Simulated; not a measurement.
## Worked example: the barrier

An elementary step of CH$_{7}$NO$_{2}$Si, singlet (CH₅NOSi ([NH2][C]([O])[SiH3]) + H₂O → CH₅NOSi ([NH][C]([OH])[SiH3]) + H₂O; bonds formed: H1–O7, O5–H6; bonds broken: H1–N2, H6–O7). “Start” is the structure reached by relaxing down from the saddle towards the reactants; PBE0-D4/def2-TZVP structures. The saddle:

```csv
atom,x (Å),y (Å),z (Å)
H1,-0.7364,1.5825,-0.7010
N2,-0.7233,0.7994,0.3363
C3,0.0464,-0.2067,0.0268
Si4,0.4189,-1.6697,1.1913
O5,0.6091,-0.2570,-1.1287
H6,0.2351,0.7383,-1.6842
O7,-0.4054,1.7798,-1.8331
H8,-1.1462,0.7870,1.2511
H9,-0.0575,-2.9189,0.5513
H10,-0.2926,-1.4471,2.4780
H11,1.8823,-1.7332,1.4203
H12,0.1694,2.5455,-1.9081
```

Program: an electronic-structure code. Basis: def2-TZVPP and def2-QZVPP. Cores are frozen in the correlated methods.

Energies in eV:

| quantity | saddle | start |
| --- | --- | --- |
| Hartree–Fock, triple zeta (X = 3) | -14561.49317 | -14563.01866 |
| Hartree–Fock, quadruple zeta (X = 4) | -14562.04383 | -14563.58022 |
| MP2 correlation, X = 3 | -27.69038 | -27.01441 |
| MP2 correlation, X = 4 | -29.73547 | -29.06416 |
| CCSD(T) correlation, X = 3 | -29.64216 | -29.03635 |

Work out the barrier at the basis limit: extrapolate Hartree–Fock as E(X) = E∞ + A exp(−7.88 √X) and the MP2 correlation as E(X) = E∞ + B X^−2.97 (the exponents that Neese and Valeev fitted for def2-TZVPP and QZVPP), then add CCSD(T) − MP2 in triple zeta.

Each step is linear, so take the differences first (saddle − start): Hartree–Fock 1.52549 (X = 3) and 1.53639 (X = 4); MP2 correlation -0.67597 and -0.67131; CCSD(T) correlation -0.60581.
Two points give E∞ = E(4) + w [E(4) − E(3)], with w = 1/(exp(7.88 (2 − √3)) − 1) = 0.1377 for Hartree–Fock and w = 1/((4/3)^2.97 − 1) = 0.7407 for the correlation.
Hartree–Fock: 1.53639 + 0.1377 × 0.01090 = 1.5379 eV.
MP2 correlation: -0.67131 + 0.7407 × 0.00466 = -0.6679 eV.
CCSD(T) − MP2: -0.60581 − (-0.67597) = 0.0702 eV.
Sum: 1.5379 + (-0.6679) + 0.0702 = 0.9402 eV, or 21.68 kcal/mol. Plain CCSD(T) in triple zeta gives 0.9197 eV, so the larger basis shifts the result by 0.0205 eV.

The T1 diagnostic stays at or below 0.016.

Labels in which every atom is bracketed show which atoms are joined, not bond orders.

For scale, one of the runs: CCSD(T)/def2-TZVPP, 264 basis functions, launched by `dft run in.yaml --threads 8 --pin off --events-out ev --progress --plain --max-ram 19148MiB`. Time: 23 s of wall clock on 8 CPU threads of an Intel Xeon 6975P-C; the host was shared. Peak host memory: 7.3 GiB.
